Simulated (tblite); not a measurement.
Level: GFN2-xTB in tblite, geometry and Hessian alike; calculated harmonic values, unscaled, isolated species. Errors from tens to a few hundred cm⁻¹ against measured bands are possible. Modes of hydrogen on silicon and sulfur can be 10 to 20 % off. One conformer each. Open shells enter through the occupations alone, without spin polarisation, and single modes of such species can be off by tens of per cent. Thermal functions are those of the rigid rotor and harmonic oscillator, without mixing of conformers.

**Question.** Order these by their heat capacity Cp at 298.15 K, highest first (cal/(mol K)).
A. `O=C(O)[C@@H]1[Si@H](O)C[Si@H]1F`
B. `CO[Si@H](S)CC(C)C`
C. `O=C(O)[C@@H]1[SiH2]O[SiH2][C@@H]1F`
D. `O=CO[C@@H]1C[Si@H](F)O[SiH2]1`
E. `C=C1C=[C]C1=S` [radical]
F. `O=C1[C@@H]2[C@@H](S)[C@H]3[C@@H]2[C@@]13S[SiH3]`

**Answer.** B (45.6), F (43.5), A (42.6), C (41.2), D (39.6), E (21.8).

```tsv
SMILES	atoms	mass (u)	symmetry number	modes under 300 cm⁻¹	ZPE (kcal/mol)	S translation (cal/(mol K))	S rotation	S vibration	S spin	S	Cp
CO[Si@H](S)CC(C)C	22	150.05	1	12	113.0	41.0	30.2	43.0	0.0	114.1	45.6
O=C1[C@@H]2[C@@H](S)[C@H]3[C@@H]2[C@@]13S[SiH3]	18	187.98	1	8	73.1	41.6	30.8	32.6	0.0	105.1	43.5
O=C(O)[C@@H]1[Si@H](O)C[Si@H]1F	16	165.99	1	8	63.1	41.3	30.0	33.0	0.0	104.3	42.6
O=C(O)[C@@H]1[SiH2]O[SiH2][C@@H]1F	16	165.99	1	6	61.7	41.3	29.6	28.1	0.0	99.0	41.2
O=CO[C@@H]1C[Si@H](F)O[SiH2]1	16	165.99	1	6	63.9	41.3	29.8	27.0	0.0	98.1	39.6
C=C1C=[C]C1=S	9	95.00	1	3	35.1	39.6	26.9	11.1	1.4	78.9	21.8
```

Entropies and Cp are for 298.15 K and 1 bar.

Timing: 6 timed runs behind this (GFN2-xTB harmonic vibrations; inputs of 9 to 22 atoms) needed 0.14 to 3.3 s of wall time each (median 0.72 s), on one thread of various Arm Neoverse and Intel Xeon processors. The hosts were shared, so the times are rough.
